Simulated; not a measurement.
Reaction (redistribution): `OCB(F)[SiH2]Cl` + `S[CH2][GaH2]` → `Cl[SiH2][CH2][GaH2]` + `OCB(F)S`

Calculated with an electronic-structure code (gas phase, PBE0-D4/def2-TZVP geometries, no zero-point term in ΔE). CBS: MP2 limit from def2 TZ/QZ plus the TZ coupled-cluster correction, frozen cores. Functionals use def2-TZVPP. B3LYP here is the variant with VWN-RPA as its local correlation; programs differ in this. For Ga outer-core shells are correlated without core-valence functions, which leaves a few kJ/mol of doubt a bond. Scalar relativity is left out up to krypton. Each species was taken in one conformer, which may not be the lowest. Close contacts that the SMILES don't draw, and that count in the energies: Ga···S 2.62 Å in `S[CH2][GaH2]`; Ga···Cl 2.78 Å in `Cl[SiH2][CH2][GaH2]`.

`OCB(F)[SiH2]Cl`:

Z-matrix (Å, degrees):
```
C
B 1 1.565
O 1 1.415 2 115.8
H 1 1.104 2 109.3 3 -127.9
H 1 1.099 2 107.7 3 119.3
Si 2 2.044 1 122.3 3 8.0
F 2 1.326 1 118.2 3 -173.4
H 3 0.962 1 108.8 2 -57.6
Cl 6 2.083 2 105.3 1 48.3
H 6 1.484 2 114.3 1 165.1
H 6 1.484 2 113.2 1 -68.9
```

`S[CH2][GaH2]`:

Cartesian coordinates in Å:
```
S 1.002 -0.391 -1.195
C -0.725 -0.182 -0.593
Ga 0.050 0.012 1.212
H 1.339 0.909 -1.198
H -1.222 -1.129 -0.795
H -1.221 0.625 -1.124
H 0.557 1.437 1.618
H 0.221 -1.279 2.075
```

`Cl[SiH2][CH2][GaH2]`:

```xyz
10

Cl   -1.645   -0.412   -1.330
Si    0.471   -0.447   -1.223
C     0.846    0.222    0.444
Ga   -0.989    0.406    1.239
H     0.831   -1.870   -1.427
H     0.916    0.368   -2.378
H     1.340    1.193    0.387
H     1.460   -0.471    1.023
H    -1.570   -0.810    2.037
H    -1.660    1.821    1.227
```

`OCB(F)S`:

Cartesian coordinates in Å:
```
O -1.860 -0.084 0.360
C -0.571 0.458 0.158
B 0.542 -0.598 -0.174
F 0.170 -1.856 -0.412
S 2.303 -0.244 -0.304
H -1.895 -0.955 -0.044
H -0.292 1.015 1.061
H -0.588 1.207 -0.651
H 2.192 1.057 0.007
```

Problem. Is it downhill or uphill in electronic energy at CCSD(T)/CBS, and by how much? (Best estimate.)

Solution. The calculation gave: Downhill: ΔE = -41.3 kcal/mol.

Problem. What do these levels give: PBE-D4, ωB97M-V, B2PLYP, B3LYP, HF/def2-TZVPP, MP2/def2-TZVPP, SCS-MP2/def2-TZVPP, CCSD/def2-TZVPP, CCSD(T)/def2-TZVPP, HF/def2-QZVPP, SCS-MP2/def2-QZVPP, MP2/CBS(def2)? (Estimate.)

Solution. The calculation gave: PBE-D4 -38.7, ωB97M-V -42.3, B2PLYP -41.2, B3LYP -39.7, HF/def2-TZVPP -42.3, MP2/def2-TZVPP -43.9, SCS-MP2/def2-TZVPP -42.6, CCSD/def2-TZVPP -41.9, CCSD(T)/def2-TZVPP -41.7, HF/def2-QZVPP -42.4, SCS-MP2/def2-QZVPP -42.4, MP2/CBS(def2) -43.5 kcal/mol.

Largest T1 diagnostic among the species: 0.013.

From PBE to PBE0 (25 % exact exchange), in def2-TZVPP and without D4, ΔE moves by −2.0 kcal/mol.

Wall times of runs on species here (8 to 11 atoms): PBE-D4/def2-TZVPP single point (4 runs), 2.7 to 3.8 s each; PBE0-D4/def2-TZVPP single point (4 runs), 3.3 to 4.4 s each; wB97M-V/def2-TZVPP single point (4 runs), 13 to 17 s each; MP2/def2-QZVPP single point (4 runs), 20 to 37 s each; CCSD(T)/def2-TZVPP single point (4 runs), 63 s to 5.4 min each; PBE0-D4/def2-TZVP vibrational analysis (3 runs), 93 s to 3.3 min each. They ran on 2 to 4 threads of Arm Neoverse V1 or Arm Neoverse V2 (where recorded). Some hosts were shared, so the times are rough. The program was a development build.
